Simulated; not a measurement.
The same group exchange along the group Mg, Zn, Cd.

Program: an electronic-structure code. Geometries: PBE0-D4/def2-TZVP. ΔE: electronic, gas phase. CBS: MP2 limit from def2 TZ/QZ plus the TZ coupled-cluster correction, frozen cores. Functionals use def2-TZVPP. B3LYP here is the variant with VWN-RPA as its local correlation; programs differ in this. Elements past krypton have def2 core potentials. For Cd, Mg outer-core shells are correlated without core-valence functions, which leaves a few kJ/mol of doubt a bond. Scalar relativity is left out up to krypton. One conformer a species, not always the lowest.

| reaction | ωB97M-V (kJ/mol) | ωB97X-V (kJ/mol) | B3LYP-D4 (kJ/mol) |
| --- | --- | --- | --- |
| `C[S][Mg][Cl]` + `OC(F)CF` → `CC(O)(F)CF` + `[SH][Mg][Cl]` | -60 | -59 | -53 |
| `C[S][Zn][Cl]` + `OC(F)CF` → `CC(O)(F)CF` + `[SH][Zn][Cl]` | -53 | -52 | -45 |
| `C[S][Cd][Cl]` + `OC(F)CF` → `CC(O)(F)CF` + `[SH][Cd][Cl]` | -54 | -53 | -45 |

(1) Give the CCSD(T)/CBS values in the same order. (Best estimate.)

Largest T1 diagnostic: 0.014, for `[SH][Zn][Cl]`.

Answers

(1) Computed: -59, -53, -53 kJ/mol.

Wall-clock times of runs on species here (4 to 12 atoms): PBE0-D4/def2-TZVPP single point (8 runs), 0.75 to 6.5 s each; PBE0-D4/def2-TZVP vibrational analysis (8 runs), 15 s to 3.4 min each. They ran on 2 to 4 threads of Arm Neoverse V2 or Intel Xeon 6975P-C (where recorded). Some hosts were shared with other jobs. The program was a development build.
